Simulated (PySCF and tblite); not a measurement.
The numbers below are computed, except where a source is named.
CH5Cl2PSi, numbered as in [PH2:1][SiH2:2][CH:3]([Cl:4])[Cl:5].

Conformers came from 90 starts (ETKDG and KDG, MMFF94s, GFN2-xTB); geometries are GFN2-xTB. Free energies are B3LYP-D3(BJ)/pcSseg-1 (IEF-PCM, dimethylsulfoxide) single points with GFN2-xTB rigid-rotor and vibrational terms (modes under about 100 cm⁻¹ blended into free rotors). Symmetry numbers and mirror images are counted. Conformers within 2 kcal/mol (GFN2-xTB free energy) were kept, 10 at most. Run with PySCF (density fitting) and tblite.

Torsions listed: H1–P1–Si2–C3, P1–Si2–C3–Cl4. Of a mirror pair one member is shown.

```tsv
conformer	shape	symmetry	E(GFN2) kcal/mol
1	153°, 39°	C1 (pair)	0.00
2	155°, 155°	C1 (pair)	0.55
3	46°, 60°	Cs	1.14
4	-82°, 180°	C1 (pair)	0.28
5	48°, -62°	C1 (pair)	1.76
```

(1) Which of these conformers is the most populated at 298.15 K, and with what share?

(2) Give the DFT energies and free energies relative to the lowest, and all weights.

(3) How does its share change from 180 K to 500 K?

Results:

(1) Conformer 5, about 64 %.

(2) 
```csv
conformer,shape,E(DFT) kcal/mol,G(298.15 K) kcal/mol,weight %
1,"153°, 39°",2.59,3.07,0.4
2,"155°, 155°",2.98,3.33,0.2
3,"46°, 60°",0.07,0.58,23.8
4,"-82°, 180°",0.79,0.99,12.0
5,"48°, -62°",0.00,0.00,63.6
```

(3) From 72 % to 54 %; the mixing entropy goes from 2.49 to 3.36 cal/(mol K).


Conformer gaps in pcSseg-1 on xTB geometries can be 2 kcal/mol off for S=O, P=O and other polar bonds.

Run time: the calculation behind this (10 atoms in its input) took 44 s (wall time) on one thread of Intel Xeon 6975P-C. The host was shared, so the time is rough.
